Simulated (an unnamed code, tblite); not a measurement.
Species of one formula, C12H16S2Ti (singlet), each relaxed with PBE-D4/def2-SVP in the unnamed code.

The xTB rows come from tblite. Correlated methods freeze 27 core orbitals; core or outer-core shells of Ti are correlated, in sets that lack core-valence functions. Single mean-field runs in def2-TZVP are fitted with def2-universal-jkfit.

A: At MP2/def2-TZVP the test of the restricted singlet for broken spin symmetry was undecided. B: At MP2/def2-TZVP the test of the restricted singlet for broken spin symmetry was undecided.

Other spin states weren't relaxed.

A: Ti(C5H4Me)2(SH)2 (C12H16S2Ti)

Cartesian coordinates in Å:
```
C 0.0171 -1.4485 1.9019
C -1.0783 -1.9474 2.7923
C 0.3884 -1.9672 0.6192
C 1.5143 -1.2447 0.1421
C 1.8541 -0.2644 1.1246
C 0.9403 -0.4004 2.2040
C 0.3544 0.6762 -2.1020
C 0.6219 -0.4619 -3.0410
C -0.9183 1.2954 -1.9022
C -0.7749 2.3478 -0.9661
C 0.6006 2.4067 -0.5761
C 1.2922 1.3966 -1.2962
S -2.1566 -1.0062 -0.3356
S -1.1014 1.5762 2.0681
Ti -0.2335 0.3318 0.2161
H -1.5018 -1.1218 3.3959
H -0.6871 -2.7210 3.4877
H -1.9003 -2.3932 2.2011
H -0.1199 -2.7835 0.0921
H 2.0339 -1.4246 -0.8053
H 2.6817 0.4524 1.0761
H 0.9367 0.2051 3.1177
H 1.6509 -0.8554 -2.9323
H 0.5037 -0.1361 -4.0960
H -0.0946 -1.2907 -2.8663
H -1.8428 0.9948 -2.4053
H -1.5751 3.0096 -0.6182
H 1.0335 3.0958 0.1577
H 2.3669 1.1871 -1.2401
H -2.9884 -0.0627 -0.8591
H -1.8173 2.5542 1.4452
```

B: TiCp2(SMe)2 (C12H16S2Ti)

```xyz
31

C    -0.293    2.003   -1.874
C     0.732    2.487   -1.010
C     0.128    2.841    0.232
C    -1.257    2.537    0.151
C    -1.519    2.020   -1.157
C     2.142    0.598    0.907
C     2.021   -0.666    0.284
C     1.012   -1.406    0.982
C     0.523   -0.594    2.039
C     1.195    0.656    1.980
C    -2.294   -1.955    0.921
C     0.486   -2.582   -1.890
S    -2.225   -0.139    0.791
S    -0.129   -0.863   -2.018
Ti   -0.053    0.472   -0.033
H    -0.152    1.654   -2.903
H     1.791    2.594   -1.275
H     0.641    3.272    1.099
H    -1.997    2.667    0.950
H    -2.488    1.668   -1.527
H     2.833    1.397    0.614
H     2.593   -1.010   -0.585
H     0.687   -2.425    0.753
H    -0.261   -0.861    2.756
H     1.037    1.497    2.664
H    -2.079   -2.404   -0.071
H    -3.322   -2.236    1.226
H    -1.588   -2.372    1.669
H     0.372   -3.037   -2.893
H    -0.097   -3.187   -1.168
H     1.560   -2.628   -1.614
```

Task: Estimate which lies lowest at each level, and how far above it the others are (kJ/mol).

Result: 
```json
{"level": "GFN1-xTB", "A": "0.0", "B": "72.9"}
{"level": "GFN2-xTB", "A": "0.0", "B": "81.0"}
{"level": "HF/STO-3G", "A": "0.0", "B": "30.3"}
{"level": "HF/def2-SVP", "A": "0.0", "B": "91.7"}
{"level": "HF/def2-TZVP", "A": "0.0", "B": "70.9"}
{"level": "PBE-D4/def2-SVP", "A": "0.0", "B": "70.5"}
{"level": "PBE-D4/def2-TZVP", "A": "0.0", "B": "56.7"}
{"level": "r2SCAN-D4/def2-TZVP", "A": "0.0", "B": "59.2"}
{"level": "PBE0-D4/def2-SVP", "A": "0.0", "B": "79.3"}
{"level": "PBE0-D4/def2-TZVP", "A": "0.0", "B": "63.7"}
{"level": "BHLYP-D4/def2-TZVP", "A": "0.0", "B": "68.0"}
{"level": "MP2/def2-SVP", "A": "0.0", "B": "90.6"}
{"level": "MP2/def2-TZVP", "A": "0.0", "B": "68.1"}
{"level": "CCSD/def2-SVP", "A": "0.0", "B": "89.0"}
{"level": "CCSD(T)/def2-SVP", "A": "0.0", "B": "87.1"}
```
Point groups (tolerance 0.1 Å): A not assigned, B not assigned. From def2-SVP to def2-TZVP the PBE0 values move by up to 15.7 kJ/mol, so results in the small set are rough.

Run times (inputs of 31 atoms), wall time, on AMD EPYC 7R13: PBE-D4/def2-SVP single point in the unnamed code (2 runs), 2.2 to 3.5 s each on one NVIDIA H100 GPU, with 2 threads; PBE0-D4/def2-TZVP single point in the unnamed code (2 runs), 3.4 to 4.2 s each on one NVIDIA H100 GPU, with 2 threads; r2SCAN-D4/def2-TZVP single point in the unnamed code (2 runs), 4 to 4.1 s each on one NVIDIA H100 GPU, with 2 threads; PBE-D4/def2-TZVP single point in the unnamed code (2 runs), 4.9 to 5.5 s each on one NVIDIA H100 GPU, with 2 threads; CCSD(T)/def2-SVP single point in the unnamed code (2 runs), 33 to 44 s each on one NVIDIA H100 GPU, with 2 threads. The times give a sense of scale, and aren't a controlled comparison. The hosts and some GPUs were shared, so the times are rough. The unnamed code was a development build.
